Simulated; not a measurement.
Values are calculated unless marked as measured or tabulated.
Question: The table gives one normalised radial function P(r) = r R(r) of Ra+ in [Rn] 7s1 (r in bohr). Level of theory: scalar-relativistic Kohn-Sham, SCAN, spin-unpolarised, spherical densities, finite nucleus; meta-GGA in the generalised Kohn-Sham scheme; Fermi nuclear charge, rms radius 5.7211 fm (a radial shooting solver on a logarithmic mesh with Libxc functionals).

r              P
0.000919   0.0178
0.001266   0.0219
0.001743   0.0266
0.0024     0.0315
0.003332   0.0363
0.004588   0.0397
0.006319   0.0401
0.008701   0.0352
0.01198    0.0225
0.0165     0.0007
0.02273   -0.0281
0.0313    -0.0541
0.0431    -0.0592
0.05935   -0.0254
0.08174    0.0409
0.1135     0.0862
0.1563     0.0376
0.2152    -0.0804
0.2963    -0.1108
0.4081     0.0355
0.562      0.1754
0.7739     0.0614
1.066     -0.2007
1.468     -0.2606
2.021      0.0157
2.806      0.3952
3.864      0.5567
5.321      0.4414
7.328      0.1931
10.09      0.0418
13.9       0.0038

Which n and l does it have? It may be an empty orbital.

Answer: n = 7, l = 0: the number of nodes gives n - l - 1 = 6, the rise at small r (about r^(l+1), flatter next to the nucleus through relativity) gives l, and the extent must fit the shell. The curve is that of 7s. 7s: eigenvalue -7.607 eV, 6 radial nodes at r = 0.0166, 0.0677, 0.174, 0.385, 0.836, 1.99 bohr, <r> = 4.40 bohr, 90 % of the charge inside 6.29 bohr.

The run behind this took 0.61 s on one thread (processor not recorded).
